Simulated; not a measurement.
A set of 12 reactions (redistribution), with CCSD(T)/CBS values in kJ/mol:

```tsv
reaction	ΔE
`[GeH3][Al]1[CH2][SiH2]1` + `CNBCl` → `[Cl][Al]1[CH2][SiH2]1` + `CN[BH][GeH3]`	-30.3
`C[Si](C)(O)[SiH3]` + `CS[SiH](N)Cl` → `CS[SiH](N)[SiH3]` + `C[Si](C)(O)Cl`	-18.0
`OB(O)CF` + `CS[Si](F)(F)F` → `CSB(O)CF` + `O[Si](F)(F)F`	-6.8
`C[Si@H](O)[Si@H](O)F` + `N[SiH3]` → `C[SiH](N)O` + `O[SiH](F)[SiH3]`	-32.4
`C=C(C)B(F)Cl` + `FC(F)(F)O[SiH3]` → `FB(Cl)OC(F)(F)F` + `C=C(C)[SiH3]`	10.8
`[F][AlH][O][SiH3]` + `C=[CH][SnH2][CH3]` → `[CH3][AlH][O][SiH3]` + `C=[CH][SnH2][F]`	116.3
`C[SiH](O)Cl` + `CO[SiH](O)[SiH3]` → `CO[Si@@H](O)[Si@@H](O)Cl` + `C[SiH3]`	22.4
`BC(F)OC=O` + `C#C[SiH3]` → `BC#C` + `O=COC(F)[SiH3]`	-4.4
`BC(F)BC` + `COBCCl` → `CBBOC` + `BC(F)CCl`	91.0
`CC[SiH2][AlH2]` + `[SiH3]O[SiH2][SiH3]` → `[AlH2][SiH2]O[SiH3]` + `CC[SiH2][SiH3]`	2.1
`CC[SiH2][AlH2]` + `NC[SiH](Cl)Cl` → `NC[SiH2][AlH2]` + `CC[SiH](Cl)Cl`	-2.0
`O[Si](O)(O)O[SiH2]F` + `C[O][AlH2]` → `O[Si](O)(O)[O][AlH2]` + `CO[SiH2]F`	-10.8
```

Computed with an electronic-structure code on PBE0-D4/def2-TZVP structures; ΔE is electronic, products minus reactants. CCSD(T)/CBS adds triple-zeta CCSD(T) − MP2 to the extrapolated MP2 energy (def2 sets, frozen cores). This one scheme is used for every species. Functionals use def2-TZVPP. B3LYP here is the variant with VWN-RPA as its local correlation; programs differ in this. Elements past krypton have def2 core potentials. For Ge, Sn outer-core shells are correlated without core-valence functions, which leaves a few kJ/mol of doubt a bond. Scalar relativity is left out up to krypton. One conformer a species, not always the lowest.

**Question.** Give the mean, mean absolute and largest difference (level minus CCSD(T)/CBS, kJ/mol) for: PBE-D4, ωB97X-V, ωB97M-V, B2PLYP, PBE, r2SCAN, PBE0, B3LYP, HF/def2-TZVPP, MP2/def2-TZVPP, HF/def2-QZVPP, SCS-MP2/def2-QZVPP, MP2/CBS(def2), CCSD/CBS(def2). (An estimate is asked.)

**Answer.** The calculation gave: 
```json
{"level": "PBE-D4", "mean": "-0.2", "mean absolute": "5.5", "largest": "-16.9"}
{"level": "ωB97X-V", "mean": "-0.4", "mean absolute": "2.5", "largest": "-12.2"}
{"level": "ωB97M-V", "mean": "0.2", "mean absolute": "2.5", "largest": "-9.3"}
{"level": "B2PLYP", "mean": "0.2", "mean absolute": "2.0", "largest": "-5.8"}
{"level": "PBE", "mean": "-0.3", "mean absolute": "5.5", "largest": "-18.6"}
{"level": "r2SCAN", "mean": "-0.1", "mean absolute": "3.4", "largest": "-12.5"}
{"level": "PBE0", "mean": "0.0", "mean absolute": "3.8", "largest": "-12.5"}
{"level": "B3LYP", "mean": "-0.2", "mean absolute": "3.6", "largest": "-13.5"}
{"level": "HF/def2-TZVPP", "mean": "-0.3", "mean absolute": "3.2", "largest": "-8.5"}
{"level": "MP2/def2-TZVPP", "mean": "1.2", "mean absolute": "1.9", "largest": "10.0"}
{"level": "HF/def2-QZVPP", "mean": "-0.5", "mean absolute": "3.3", "largest": "-9.4"}
{"level": "SCS-MP2/def2-QZVPP", "mean": "0.5", "mean absolute": "1.4", "largest": "3.2"}
{"level": "MP2/CBS(def2)", "mean": "1.0", "mean absolute": "1.8", "largest": "6.1"}
{"level": "CCSD/CBS(def2)", "mean": "0.0", "mean absolute": "0.5", "largest": "1.8"}
```

The largest T1 diagnostic in the set is 0.015, for `O=COC(F)[SiH3]` (customary mark 0.02).

CCSD(T)/CBS is a level of theory with its own doubt, and the functionals carry their triple-zeta basis error, so these figures describe this set and don't rank the functionals.

Wall times of runs on species here (6 to 15 atoms): PBE-D4/def2-TZVPP single point (47 runs), 0.65 to 14 s each on 2 to 4 threads, plus one NVIDIA H100 GPU for 4 of the runs; wB97X-V/def2-TZVPP single point (47 runs), 1.8 to 36 s each on 2 to 4 threads, plus one NVIDIA H100 GPU for 4 of the runs; wB97M-V/def2-TZVPP single point (47 runs), 2.3 to 38 s each on 2 to 4 threads, plus one NVIDIA H100 GPU for 4 of the runs; MP2/def2-QZVPP single point (44 runs), 2.5 s to 19 min each on 2 to 4 threads, plus one NVIDIA H100 GPU for 7 of the runs; PBE0-D4/def2-TZVP relaxation (47 runs), 2.9 s to 7.6 min each on 2 to 4 threads, plus one NVIDIA H100 GPU for 6 of the runs; PBE0-D4/def2-TZVP vibrational analysis (30 runs), 15 s to 6 min each on 2 to 4 threads, plus one NVIDIA H100 GPU for 2 of the runs. They ran on various AMD EPYC, Arm Neoverse and Intel Xeon processors (where recorded). Some hosts and some GPUs were shared with other jobs. The program was a development build.
